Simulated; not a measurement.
All-electron atom: Md52+ in [Kr] 4d10 4f3.

Calculated with a radial shooting solver on a logarithmic mesh with Libxc functionals: scalar-relativistic Kohn-Sham, OLYP, spin-polarised, spherical densities, finite nucleus; open shells are filled with parallel spins first (spin-orbit coupling, left out, can overturn this in heavy ions); Fermi nuclear charge, rms radius 5.89 fm (estimated from 0.836 A^(1/3) + 0.57 fm).

Energy parts (hartree):
part                       energy
total                 -33753.4304
kinetic                41869.2301
electron-nucleus      -82436.6645
Hartree                 7276.4416
exchange-correlation    -462.4377

Orbitals (lengths in bohr, moments of r in powers of bohr; <r^-3> diverges for s and p1/2):
| orbital | occ. | eigenvalue (hartree) | <r^-3> | <r> |
|---|---|---|---|---|
| 1s up | 1 | -5466.017 | - | 0.01181 |
| 1s down | 1 | -5466.018 | - | 0.01181 |
| 2s up | 1 | -1136.185 | - | 0.04950 |
| 2s down | 1 | -1136.174 | - | 0.04950 |
| 2p up | 3 | -927.7945 | 71460 | 0.04750 |
| 2p down | 3 | -927.7833 | 71460 | 0.04750 |
| 3s up | 1 | -362.9586 | - | 0.1274 |
| 3s down | 1 | -362.7233 | - | 0.1274 |
| 3p up | 3 | -306.0153 | 18270 | 0.1335 |
| 3p down | 3 | -305.7525 | 18310 | 0.1335 |
| 3d up | 5 | -264.1680 | 1847 | 0.1219 |
| 3d down | 5 | -263.9634 | 1850 | 0.1218 |
| 4s up | 1 | -156.6661 | - | 0.2621 |
| 4s down | 1 | -156.3400 | - | 0.2623 |
| 4p up | 3 | -136.7189 | 5844 | 0.2810 |
| 4p down | 3 | -136.4273 | 5824 | 0.2813 |
| 4d up | 5 | -120.2732 | 577.1 | 0.2823 |
| 4d down | 5 | -119.9770 | 574.6 | 0.2826 |
| 4f up | 3 | -105.6002 | 143.1 | 0.2603 |
| 4f down | 0 | -105.2276 | 142.8 | 0.2607 |
| 5s up | 0 | -85.91223 | - | 0.4657 |
| 5s down | 0 | -85.76879 | - | 0.4664 |
| 5p up | 0 | -77.46409 | 2356 | 0.5002 |
| 5p down | 0 | -77.34807 | 2342 | 0.5010 |

The highest occupied level is 4f up at -2873.5 eV. Spin moment in Bohr magnetons: 3. The spin density at the nucleus is -131.9 e/bohr^3 (1s 0.6, 2s -36.4, 3s -327.3, 4s 231.2). Summed over all electrons, <r^2> = 2.193 bohr^2, which gives a Langevin (diamagnetic) susceptibility term of -1.74 x 10^-6 cm^3/mol. The density falls to 0.001 e/bohr^3 at r = 0.83 bohr.

Run time: the calculation behind this took 0.22 s on one thread (processor not recorded).
